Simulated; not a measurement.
`[Cl][GeH]` + `C[N](C)[Cd][OH]` → `C[N](C)[GeH]` + `[OH][Cd][Cl]` at 500 K and 1 bar (redistribution).

Computed with an electronic-structure code on PBE0-D4/def2-TZVP structures; ΔE is electronic, products minus reactants. CBS: MP2 limit from def2 TZ/QZ plus the TZ coupled-cluster correction, frozen cores. def2 core potentials past Kr. For Cd, Ge outer-core shells are correlated without core-valence functions, which leaves a few kJ/mol of doubt a bond. Scalar relativity is left out up to krypton. Each species was taken in one conformer, which may not be the lowest.

| species | CCSD(T)/CBS energy (Eh) | H − E (kJ/mol) | S (J/(mol·K)) |
| --- | --- | --- | --- |
| `[Cl][GeH]` | -2536.49422 | 38.3 | 287.7 |
| `C[N](C)[Cd][OH]` | -377.88468 | 296.6 | 440.5 |
| `C[N](C)[GeH]` | -2211.10778 | 274.1 | 375.3 |
| `[OH][Cd][Cl]` | -703.31715 | 63.9 | 333.1 |

H − E and S are ideal-gas, rigid-rotor, harmonic terms from PBE0-D4/def2-TZVP, for one conformer and one mirror image of each species. 1 Eh = 2625.50 kJ/mol, R = 8.31446 J/(mol·K).

By hand: ΔE, ΔH, ΔS and ΔG.

ΔE = (-2211.10778) + (-703.31715) − (-2536.49422) − (-377.88468) = -0.04603 Eh = -120.9 kJ/mol. Δ(H − E) = 274.1 + 63.9 − 38.3 − 296.6 = 3.1, so ΔH = -117.8 kJ/mol. ΔS = 375.3 + 333.1 − 287.7 − 440.5 = -19.8 J/(mol·K). ΔG = -117.8 − 500 × (-19.8)/1000 = -107.9 kJ/mol.

By hand: the equilibrium constant, and the temperature at which ΔG would vanish if ΔH and ΔS stayed fixed.

log₁₀ K = −ΔG/(RT ln 10) = 11.3. ΔG = 0 at ΔH/ΔS = 5949 K, far beyond where these terms or the molecules hold.

ΔH outweighs TΔS. A doubt of 5 kJ/mol in ΔE shifts log₁₀ K by 0.5 here. Other conformers and mirror images would add mixing entropy, several J/(mol·K) or more a flexible species. These are equilibria of isolated gas molecules and say nothing of rates. Largest T1 diagnostic: 0.016 (customary marks: 0.02 for closed shells, 0.045 for open ones).

Wall times of runs on species here (3 to 12 atoms): PBE0-D4/def2-TZVP relaxation (4 runs), 2.4 to 19 s each; PBE0-D4/def2-TZVP vibrational analysis (4 runs), 4.3 s to 2.7 min each. They ran on 2 to 4 threads of AMD EPYC 9R45 or Arm Neoverse V2 (where recorded). Some hosts were shared with other jobs. The program was a development build.
